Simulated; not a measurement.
Reaction (ligand exchange at the Si–N bond): `[SiH3]N[SiH](Cl)Cl` + `C[CH2][AlH][OH]` → `C[CH2][AlH][O][SiH3]` + `N[SiH](Cl)Cl`

Computed with an electronic-structure code on PBE0-D4/def2-TZVP structures; ΔE is electronic, products minus reactants. CCSD(T)/CBS adds triple-zeta CCSD(T) − MP2 to the extrapolated MP2 energy (def2 sets, frozen cores). DFT in def2-TZVPP. HSE06 is defined as in plane-wave codes. One conformer a species, not always the lowest.

`[SiH3]N[SiH](Cl)Cl`:

Z-matrix (Å, degrees):
```
Si
N 1 1.736
H 1 1.486 2 110.6
H 1 1.486 2 111.5 3 -120.4
H 1 1.483 2 106.7 3 119.8
Si 2 1.697 1 128.0 3 -126.1
H 2 1.012 1 116.2 3 59.2
Cl 6 2.049 2 112.6 1 -104.2
Cl 6 2.045 2 110.1 1 137.3
H 6 1.471 2 109.5 1 16.2
```

`C[CH2][AlH][OH]`:

```xyz
11

C     0.387   -0.848   -1.043
C     0.903    0.058    0.075
Al   -0.458    0.946    1.168
O    -2.115    0.716    0.865
H    -0.229   -0.297   -1.758
H     1.201   -1.309   -1.611
H    -0.230   -1.662   -0.652
H     1.557    0.837   -0.338
H     1.555   -0.509    0.753
H    -0.126    1.912    2.376
H    -2.445    0.156    0.165
```

`C[CH2][AlH][O][SiH3]`:

```xyz
14

C     1.108   -0.460    1.464
C     1.174    0.994    0.997
Al    0.044    1.462   -0.523
O    -0.941    0.278   -1.218
Si   -1.745   -1.071   -1.619
H     1.765   -0.648    2.319
H     1.403   -1.153    0.671
H     0.096   -0.742    1.764
H     2.206    1.267    0.739
H     0.917    1.673    1.821
H    -0.020    2.906   -1.168
H    -1.488   -2.157   -0.632
H    -1.313   -1.544   -2.962
H    -3.208   -0.805   -1.653
```

`N[SiH](Cl)Cl`:

Cartesian coordinates in Å:
```
N -0.049 -1.105 -0.121
Si -0.152 0.564 0.134
Cl 0.762 0.971 1.913
Cl 0.770 1.722 -1.293
H 0.807 -1.601 0.070
H -0.575 -1.536 -0.864
H -1.563 0.985 0.161
```

```csv
level,ΔE (kJ/mol),difference from CCSD(T)/CBS
B97M-V,-61.6,-6.1
HSE06-D4,-53.4,2.1
PBE0,-54.7,0.8
r2SCAN0,-59.4,-3.9
HSE06,-54.5,1.0
CCSD/def2-SVP,-55.0,0.5
CCSD(T)/def2-SVP,-52.9,2.6
CCSD(T)/def2-TZVPP,-55.5,0.0
MP2/def2-QZVPP,-55.2,0.3
SCS-MP2/def2-QZVPP,-58.4,-2.9
CCSD(T)/CBS,-55.5,0
```

Largest T1 diagnostic among the species: 0.011.

Leaving LDA and LC-ωPBE aside and taking each functional with its dispersion term where it has one, the values, not all of them listed here, spread over 15.5 kJ/mol, from BHLYP-D4 to revPBE-D4. In def2-TZVPP, CCSD(T) changes the Hartree–Fock value by +17.1 kJ/mol (the triples alone add +2.7 kJ/mol) and MP2 changes it by +17.8 kJ/mol.

CCSD(T)/CBS has its own doubt, a few kJ/mol and more with outer-core shells, so smaller differences from it don't rank the levels.

Wall times of runs on species here (7 to 14 atoms): revPBE-D4/def2-TZVPP single point (4 runs), 1.8 to 2.6 s each on 2 to 4 threads; HSE06-D4/def2-TZVPP single point, 2.8 s on 2 threads; PBE0-D4/def2-TZVPP single point (4 runs), 2.2 to 4.6 s each on 2 to 4 threads; B97M-V/def2-TZVPP single point (4 runs), 5.5 to 11 s each on 2 to 4 threads; PBE0-D4/def2-TZVP relaxation (4 runs), 15 to 59 s each on 2 to 4 threads; PBE0-D4/def2-TZVP vibrational analysis (4 runs), 90 s to 3.3 min each on 2 to 4 threads. They ran on various AMD EPYC and Arm Neoverse processors (where recorded). Some hosts were shared, and the program was a development build.
